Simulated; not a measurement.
`CO[SiH](N)F` + `C=C[SiH2]C(=O)S` → `C=C[Si](N)(F)OC` + `O=C([SiH3])S`  (redistribution)

Program: an electronic-structure code. Geometries: PBE0-D4/def2-TZVP. ΔE: electronic, gas phase. CCSD(T)/CBS adds triple-zeta CCSD(T) − MP2 to the extrapolated MP2 energy (def2 sets, frozen cores). DFT in def2-TZVPP. B3LYP here is the variant with VWN-RPA as its local correlation; programs differ in this. One conformer a species, not always the lowest.

Problem. Is it downhill or uphill in electronic energy at CCSD(T)/CBS, and by how much? (An estimate is asked.)

Solution. Computed: Downhill: ΔE = -0.9 kcal/mol.

Problem. What do these levels give: PBE-D4, PBE0-D4, B3LYP-D4, ωB97M-V, PBE, CCSD/CBS(def2)? (An estimate is asked.)

Solution. The program gave: PBE-D4 -1.3, PBE0-D4 -1.3, B3LYP-D4 -1.4, ωB97M-V -1.4, PBE -0.7, CCSD/CBS(def2) -0.9 kcal/mol.

Largest T1 diagnostic among the species: 0.017.

The D4 term adds −0.8 kcal/mol with B3LYP and −0.5 kcal/mol with PBE0; it sums over pairs of atoms, weighted by their polarisabilities, and B3LYP, whose exchange is more repulsive, gets the larger term.

Wall times of runs on species here: PBE0-D4/def2-TZVP vibrational analysis (2 runs), 87 s to 2 min each. They ran on 2 to 4 threads of Arm Neoverse V1 (where recorded). Some shared hosts; development build.
